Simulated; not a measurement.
`[CH3][Zn][TeH]` + `N=C(S)CO` → `[CH3][Zn][CH2]O` + `N=C(S)[TeH]`  (formal exchange of groups at a Zn–Te bond)

Isolated molecules relaxed with PBE0-D4/def2-TZVP; ΔE leaves out vibrations. CCSD(T)/CBS adds triple-zeta CCSD(T) − MP2 to the extrapolated MP2 energy (def2 sets, frozen cores). Functionals use def2-TZVPP. Elements past krypton have def2 core potentials. For Te outer-core shells are correlated without core-valence functions, which leaves a few kJ/mol of doubt a bond. Scalar relativity is left out up to krypton. One conformer a species, not always the lowest.

```tsv
level	ΔE (kcal/mol)
ωB97M-V	46.9
HF/def2-QZVPP	55.8
```

(1) What does CCSD(T)/CBS give? (Best estimate.)

Largest T1 diagnostic among the species: 0.013.

## Answers

(1) Computed: +46.4 kcal/mol. The listed levels differ from it by 0.5, 9.4 kcal/mol.

In def2-TZVPP, CCSD(T) changes the Hartree–Fock value by −10.7 kcal/mol (the triples alone add −1.5 kcal/mol) and MP2 by −11.2 kcal/mol. From PBE to PBE0 (25 % exact exchange), in def2-TZVPP and without D4, ΔE moves by +4.5 kcal/mol.

Wall times of runs on species here (7 to 10 atoms): PBE0-D4/def2-TZVPP single point (4 runs), 1.8 to 3.3 s each; CCSD(T)/def2-TZVPP single point (2 runs), 1.9 min each. They ran on 2 to 4 threads of Arm Neoverse V1 or Arm Neoverse V2. The hosts were shared with other jobs. The program was a development build.
